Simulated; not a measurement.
Reactions of `CC1C=CS1`.

Isolated molecules relaxed with PBE0-D4/def2-TZVP; ΔE leaves out vibrations. CCSD(T)/CBS adds triple-zeta CCSD(T) − MP2 to the extrapolated MP2 energy (def2 sets, frozen cores). This one scheme is used for every species, atoms too. Functionals use def2-TZVPP. No spin–orbit coupling; open shells (•) take unrestricted orbitals. Spin–orbit coupling would lower the free atoms: a little for C, S. One conformer a species, not always the lowest.

| reaction | CCSD(T)/CBS(def2) (kJ/mol) |
| --- | --- |
| `CC1C=CS1` → `CCC1=CS1` | 109 |
| `CC1C=CS1` → `C#CCCS` | 56 |
| `CC1C=CS1` + SiH₄ → `[SiH3]C1C=CS1` + CH₄ | -42 |
| `CC1C=CS1` → 4 C• + 6 H• + S• | ? |

Question: Fill in the missing values. (Estimate.)

Answer: the program gave: `CC1C=CS1` → 4 C• + 6 H• + S•: +4469.4 kJ/mol.

Largest T1 diagnostic: 0.013, for `[SiH3]C1C=CS1`.

Wall-clock times of runs on species here: CCSD(T)/def2-TZVPP single point (6 runs), 0.55 s to 3.4 min each. They ran on 2 to 4 threads of various Arm Neoverse processors (where recorded). Some shared hosts; development build.
